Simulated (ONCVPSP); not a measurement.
## Building the ONCV potential for Er (Z = 68) (PBEsol, scalar-relativistic).

- Element: erbium (Er)
- Generator: ONCVPSP 4.0.1
- Type: optimised norm-conserving Vanderbilt (ONCV)
- Functional: PBEsol
- Relativity: scalar-relativistic
- Frozen core: [Kr] 4d10
- Valence charge: 22
- Reference configuration: 4f12 5s2 5p6 6s2
- Partial waves: 5s+6s: rc 1.85 bohr, ncon 3, nbas 6, qcut 6.5 1/bohr, 2 projectors; 5p: rc 2.35 bohr, ncon 4, nbas 8, qcut 7.1 1/bohr, 2 projectors, debl 3 Ha; d scattering state at 0.04 Ha: rc 2.20 bohr, ncon 4, nbas 7, qcut 5.1 1/bohr, 2 projectors, debl 0.4 Ha; 4f: rc 1.30 bohr, ncon 4, nbas 9, qcut 10.8 1/bohr, 2 projectors, debl 1.9 Ha
- Local potential: polynomial inside 1.25 bohr (lpopt 1, dvloc0 0 Ha)
- Core correction: polynomial model core, fcfact 0.2

In the d channel the program set the typed energies aside and used 0.050, 0.450 Ha.

All-electron outer shells of the reference configuration (PBEsol, scalar-relativistic, ld1.x):

```
shell  level (eV)  outermost node (bohr)  outermost maximum (bohr)
   5s      -51.90                   0.60                      1.11
   5p      -26.42                   0.65                      1.28
   6s       -3.85                   1.52                      3.38
   4f       -3.18                      –                      0.51
```

(1) Estimate the cutoffs (Ha) at which the residual kinetic energy of the hardest occupied pseudo-wave falls to 1 and 0.1 mHa per electron.

(2) What does a ghost test show?

(3) Which valence shell sets the plane-wave cutoff?

Results:

(1) 132 Ha and 220 Ha.

(2) No bound ghost flagged; GHOST(+) flagged for s at 140.2 eV.

(3) 4f: 132 Ha for 1 mHa per electron, against 15 Ha for 5s.

Tests left out (the all-electron energies of this program are off by 10 to 40 meV for near-neutral 4f atoms).

The ONCVPSP run behind this took 5.2 s on one thread (processor not recorded).
